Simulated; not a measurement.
Values are calculated unless marked as measured or tabulated.
Ne+, configuration 1s1.5 2s2 2p5 3s0.5 (fractional occupations, a model configuration).

Code: a radial shooting solver on a logarithmic mesh with Libxc functionals. Model: non-relativistic Kohn-Sham, LDA (Slater exchange, Perdew-Wang correlation), spin-polarised, spherical densities, point nucleus; open shells are filled with parallel spins first.

Energy parts (hartree):
total: -111.65191
kinetic: 111.22515
electron-nucleus: -265.77916
Hartree: 52.94529
exchange-correlation: -10.04319

Orbitals (lengths in bohr, moments of r in powers of bohr):
| orbital | occ. | eigenvalue (hartree) | <r^2> | <1/r> |
|---|---|---|---|---|
| 1s up | 1 | -33.17947 | 0.03277 | 9.704 |
| 1s down | 0.5 | -32.51893 | 0.03322 | 9.651 |
| 2s up | 1 | -2.39006 | 0.8224 | 1.772 |
| 2s down | 1 | -2.28417 | 0.8491 | 1.745 |
| 2p up | 3 | -1.56799 | 0.8231 | 1.680 |
| 2p down | 2 | -1.46069 | 0.8691 | 1.641 |
| 3s up | 0.5 | -0.34718 | 11.87 | 0.4161 |
| 3s down | 0 | -0.31153 | 12.75 | 0.4045 |

The highest occupied level is 3s up at -9.447 eV. Summed over all electrons, <r^2> = 11.86 bohr^2, which gives a Langevin (diamagnetic) susceptibility term of -9.39 x 10^-6 cm^3/mol. Virial ratio -V/T = 2.00384. The electron density at the nucleus is 487.6 e/bohr^3.

Run time: the run behind this needed 0.14 s of wall time on one thread (processor not recorded).
